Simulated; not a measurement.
The numbers below are computed, except where a source is named.
Species: Fm II. Configuration: [Rn] 5f12 7s1. Level of theory: Dirac Kohn-Sham, exchange-only LDA, spin-unpolarised, spherical densities, finite nucleus; open shells are shared between the two j in proportion to 2j + 1; Fermi nuclear charge, rms radius 5.89 fm (estimated from 0.836 A^(1/3) + 0.57 fm) (a radial shooting solver on a logarithmic mesh with Libxc functionals).

Normalised radial functions P(r) = r R(r) (large component), r in bohr:

r,6d3/2,7p1/2
0.0006945,0.0000,0.0035
0.0009641,0.0000,0.0046
0.001328,0.0000,0.0061
0.001843,0.0001,0.0081
0.002559,0.0002,0.0109
0.003552,0.0004,0.0148
0.004891,0.0009,0.0199
0.00679,0.0018,0.0269
0.009426,0.0038,0.0355
0.01309,0.0081,0.0446
0.01802,0.0162,0.0508
0.02502,0.0314,0.0487
0.03473,0.0561,0.0298
0.04821,0.0886,-0.0093
0.06639,0.1140,-0.0540
0.09216,0.1020,-0.0685
0.1279,0.0203,-0.0138
0.1776,-0.1061,0.0764
0.2446,-0.1580,0.0833
0.3395,-0.0301,-0.0439
0.4713,0.1867,-0.1401
0.6542,0.2245,-0.0208
0.9082,-0.0204,0.1871
1.251,-0.3487,0.2090
1.736,-0.5650,-0.0135
2.41,-0.5989,-0.3216
3.346,-0.4922,-0.5171
4.608,-0.3192,-0.4959
6.396,-0.1468,-0.3033
8.879,-0.0423,-0.1098
12.33,-0.0065,-0.0207

6d3/2 (empty): eigenvalue -5.873 eV, 3 radial nodes at r = 0.135, 0.355, 0.890 bohr, <r> = 2.99 bohr, 90 % of the charge inside 4.78 bohr. 7p1/2 (empty): eigenvalue -5.452 eV, 5 radial nodes at r = 0.0451, 0.135, 0.309, 0.675, 1.71 bohr, <r> = 4.46 bohr, 90 % of the charge inside 6.56 bohr.

Cost: the run behind this took 0.3 s (wall time) on one thread (processor not recorded).
